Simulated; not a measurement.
A set of 12 reactions (redistribution), with CCSD(T)/CBS values in kJ/mol:

| reaction | ΔE |
| --- | --- |
| `O[Si](O)(F)F` + `C[SiH2]N` → `O[SiH](F)F` + `N[SiH2]CO` | 223.9 |
| `[OH][Sc]([OH])[OH]` + `C[O][Cd][NH2]` → `[NH2][Sc]([OH])[OH]` + `C[O][Cd][OH]` | 53.9 |
| `CCB(F)Br` + `[F][Ga]([Cl])[Cl]` → `CCB(F)F` + `[Cl][Ga]([Cl])[Br]` | -120.3 |
| `[OH][GeH]([F])[GeH3]` + `CN([SiH2]Cl)[SiH](O)F` → `[OH][GeH]([F])[SiH2]Cl` + `C[N]([GeH3])[SiH](O)F` | 76.9 |
| `N[SiH](O)[Si](N)(Cl)Cl` + `N[SiH](F)Cl` → `N[SiH](O)F` + `N[SiH](Cl)[Si](N)(Cl)Cl` | -19.3 |
| `[SiH3]BS[SiH3]` + `F[SiH](F)O[SiH3]` → `[SiH3]BO[SiH3]` + `F[SiH](F)S[SiH3]` | 40.1 |
| `C[S][AlH][OH]` + `CB(C)C=O` → `[CH3][AlH][S]C` + `CB(O)C=O` | -8.6 |
| `C[S][Al]([F])[SiH3]` + `CC(C)BCl` → `CC([SiH3])BCl` + `C[S][Al]([CH3])[F]` | -46.5 |
| `F[SiH]([SeH])O[SiH3]` + `N=C=C(F)[SiH3]` → `N=C=C([SiH3])[SeH]` + `F[SiH](F)O[SiH3]` | -197.0 |
| `[SiH3]C[SiH2][TeH]` + `[CH3][GeH]([OH])[Cl]` → `[SiH3]C[SiH2]Cl` + `[CH3][GeH]([OH])[TeH]` | -23.8 |
| `C[O][Sc]([Cl])[O][SiH3]` + `[SiH3][O][In]([Cl])[O][SiH3]` → `C[O][Sc]([Cl])[Cl]` + `[SiH3][O][In]([O][SiH3])[O][SiH3]` | 52.1 |
| `[OH][Hf]([OH])([OH])[OH]` + `[NH2][Nb](=[O])([OH])[F]` → `[OH][Hf]([OH])([OH])[F]` + `[NH2][Nb](=[O])([OH])[OH]` | 4.3 |

Isolated molecules relaxed with PBE0-D4/def2-TZVP; ΔE leaves out vibrations. CCSD(T)/CBS adds triple-zeta CCSD(T) − MP2 to the extrapolated MP2 energy (def2 sets, frozen cores). This one scheme is used for every species. Functionals use def2-TZVPP. B3LYP here is the variant with VWN-RPA as its local correlation; programs differ in this. Elements past krypton have def2 core potentials. For Br, Cd, Ga, Ge, Hf, In, Nb, Sc, Se, Te outer-core shells are correlated without core-valence functions, which leaves a few kJ/mol of doubt a bond. Scalar relativity is left out up to krypton. Each species was taken in one conformer, which may not be the lowest.

(1) Give the mean, mean absolute and largest difference (level minus CCSD(T)/CBS, kJ/mol) for: PBE-D4, r2SCAN-D4, ωB97X-V, B2PLYP, r2SCAN, PBE0, B3LYP, HF/def2-TZVPP, MP2/def2-TZVPP, HF/def2-QZVPP, MP2/def2-QZVPP, HF/CBS(def2), MP2/CBS(def2), CCSD/CBS(def2). (An estimate is asked.)

The largest T1 diagnostic in the set is 0.022, for `[NH2][Nb](=[O])([OH])[OH]` (customary mark 0.02).

CCSD(T)/CBS is a level of theory with its own doubt, and the functionals carry their triple-zeta basis error, so these figures describe this set and don't rank the functionals.

Answers

(1) The program gave:
```
         level  mean  mean absolute  largest
        PBE-D4   0.0            7.4     25.2
     r2SCAN-D4   0.7            2.2      9.6
       ωB97X-V   0.4            3.8     12.3
        B2PLYP  -0.2            1.7      3.3
        r2SCAN   0.8            2.3      9.8
          PBE0   0.7            4.7     15.8
         B3LYP   0.2            4.1      9.6
 HF/def2-TZVPP   0.7            5.6    -18.3
MP2/def2-TZVPP  -0.8            4.3    -20.9
 HF/def2-QZVPP   0.7            6.0    -15.8
MP2/def2-QZVPP  -0.7            4.5    -19.9
  HF/CBS(def2)   0.7            6.1    -15.5
 MP2/CBS(def2)  -0.7            4.4    -17.5
CCSD/CBS(def2)   0.5            1.3      3.0
```

Wall times of runs on species here (4 to 16 atoms): PBE-D4/def2-TZVPP single point (47 runs), 0.9 to 19 s each on 2 to 4 threads, plus one NVIDIA H100 GPU for 6 of the runs; r2SCAN-D4/def2-TZVPP single point (47 runs), 1.6 to 25 s each on 2 to 4 threads, plus one NVIDIA H100 GPU for 6 of the runs; CCSD(T)/def2-QZVPP single point (2 runs), 4.2 to 13 s each on one NVIDIA H100 GPU, with 2 threads; MP2/def2-QZVPP single point (45 runs), 5.5 to 70 s each on 2 to 4 threads, plus one NVIDIA H100 GPU for 8 of the runs; PBE0-D4/def2-TZVP relaxation (47 runs), 12 s to 3.5 min each on 2 to 4 threads, plus one NVIDIA H100 GPU for 7 of the runs; PBE0-D4/def2-TZVP vibrational analysis (35 runs), 30 s to 4.7 min each on 2 to 4 threads, plus one NVIDIA H100 GPU for 2 of the runs. They ran on various AMD EPYC, Arm Neoverse and Intel Xeon processors (where recorded). Some hosts and some GPUs were shared with other jobs. The program was a development build.
